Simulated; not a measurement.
The platinum ion Pt4+, 74 electrons, occupied as [Kr] 4d10 4f14 5s1 5p6 5d6 6d1 (not the ground configuration). Method: Dirac Kohn-Sham, PBE, spin-unpolarised, spherical densities, finite nucleus; open shells fill j = l - 1/2 first; Fermi nuclear charge, rms radius 5.427 fm; computed with a radial shooting solver on a logarithmic mesh with Libxc functionals.

X-ray form factor f0, the Fourier transform of the density (f0(0) = 74):

sin(theta)/lambda (1/angstrom)  f0 (electrons)
0.05                                    73.225
0.1                                     71.180
0.15                                    68.401
0.2                                     65.260
0.25                                    61.929
0.3                                     58.533
0.4                                     52.028
0.5                                     46.373
0.6                                     41.608
0.8                                     33.953
1                                       27.942
1.25                                    22.343
1.5                                     18.633
2                                       14.598

Time and hardware: the calculation behind this took 0.24 s of wall time on one thread (processor not recorded).
